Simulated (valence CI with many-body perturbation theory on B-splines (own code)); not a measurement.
## Which ion has this spectrum?

A relativistic CI+MBPT calculation for an atom or ion with 42 electrons gives these levels (cm⁻¹):

| J | Parity | E | g |
| --- | --- | --- | --- |
| 4 | even | 0 | 1.23 |
| 2 | even | 30643 | 1.24 |
| 0 | even | 108606 |  |
| 3 | even | 373830 | 1.33 |
| 4 | even | 378523 | 1.19 |
| 1 | even | 393695 | 1.24 |
| 5 | even | 413267 | 1.13 |
| 6 | even | 416158 | 1.10 |
| 2 | even | 439378 | 1.00 |
| 3 | even | 446645 | 1.07 |
| 0 | even | 477723 |  |
| 1 | even | 500516 | 1.26 |
| 4 | even | 504371 | 1.05 |
| 2 | even | 506383 | 1.12 |

The energies are calculated, and their last digits are not significant.

Problem. Which is it?
A. Pa49+
B. Fr45+
C. Th48+
D. U50+

Solution. C. Th48+, ground level (4d3/2^4 4d5/2^2) J=4.

Time and hardware: the calculation behind this took 20 min (wall time) on one thread of Intel Xeon at 2.3 GHz. The host was shared with other jobs.
